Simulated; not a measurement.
Consider the substitution at a C–F bond: `F/C=C/C(F)F` + HI → `FC(F)/C=C/I` + H–F.

Computed with an electronic-structure code on PBE0-D4/def2-TZVP structures; ΔE is electronic, products minus reactants. CCSD(T)/CBS is the MP2 limit (def2-TZVPP, def2-QZVPP) plus CCSD(T) − MP2 in def2-TZVPP, frozen cores. This one scheme is used for every species. Double bonds are as drawn, so ΔE can hold a change between cis and trans. def2 core potentials past Kr. For I outer-core shells are correlated without core-valence functions, which leaves a few kJ/mol of doubt a bond. Each species was taken in one conformer, which may not be the lowest.

```json
{"species": "`F/C=C/C(F)F`", "CCSD(T)/CBS(def2) energy (Eh)": "-415.29931"}
{"species": "HI", "CCSD(T)/CBS(def2) energy (Eh)": "-298.03592"}
{"species": "`FC(F)/C=C/I`", "CCSD(T)/CBS(def2) energy (Eh)": "-612.95453"}
{"species": "H–F", "CCSD(T)/CBS(def2) energy (Eh)": "-100.39570"}
```

**Question.** Work out ΔE.

**Answer.** ΔE = (-612.95453) + (-100.39570) − (-415.29931) − (-298.03592) = -0.01500 Eh = -39.4 kJ/mol.

Largest T1 diagnostic among the species: 0.012.

Leaving LDA and LC-ωPBE aside and taking each functional with its dispersion term where it has one, the values, not all of them listed here, spread over 17.4 kJ/mol, from PBE-QIDH to CAM-B3LYP-D4. LDA lies +5.5 kJ/mol from PBE without D4. The D4 term adds −8.5 kJ/mol with B3LYP and −4.6 kJ/mol with PBE0; it sums over pairs of atoms, weighted by their polarisabilities, and B3LYP, whose exchange is more repulsive, gets the larger term.

B3LYP here is the variant with VWN-RPA as its local correlation; programs differ in this.

Wall-clock times of runs on species here (2 to 9 atoms): PBE0-D4/def2-TZVPP single point (4 runs), 0.15 to 3.4 s each on 2 to 4 threads; CCSD(T)/def2-QZVPP single point (2 runs), 0.75 to 2.6 s each on 2 threads; PBE0-D4/def2-TZVP relaxation (4 runs), 0.76 to 41 s each on 2 to 4 threads; CCSD(T)/def2-TZVPP single point (4 runs), 0.25 s to 6.3 min each on 2 to 4 threads. The processor was Arm Neoverse V2 (where recorded). Some hosts were shared, and the program was a development build.
